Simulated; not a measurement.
Kinetic energies: the exact non-interacting value of the Kohn-Sham orbitals and orbital-free approximations, in hartree. Species: Mo [Kr] 4d5 5s1; Eu+ [Xe] 4f7 6s1; Cn [Rn] 5f14 6d10 7s2; Sn3+ [Kr] 4d10 5s1. Calculated with a radial shooting solver on a logarithmic mesh with Libxc functionals: non-relativistic Kohn-Sham, exchange-only PBE, spin-polarised, spherical densities, point nucleus. Every spin shell is full or empty, so the densities are truly spherical. Functionals are evaluated on that one density, not self-consistently.

functional           Mo      Eu+       Cn     Sn3+
exact           3975.05  10422.8  40935.6  6020.43
Thomas-Fermi     3753.5   9900.0    39244   5702.0
von Weizsacker   1750.7   4012.3    12934   2503.1
TF + vW          5504.2    13912    52178   8205.1
TF + vW/9        3948.0    10346    40681   5980.1
LC94             3978.1    10422    40953   6024.9
APBEK            3980.7    10426    40957   6028.1
Pearson          3936.6    10326    40633   5965.4
DePristo-Kress   3972.7    10402    40854   6015.2

Time and hardware: 4 timed runs behind this needed 0.28 to 0.48 s of wall time each, on one thread (processor not recorded).
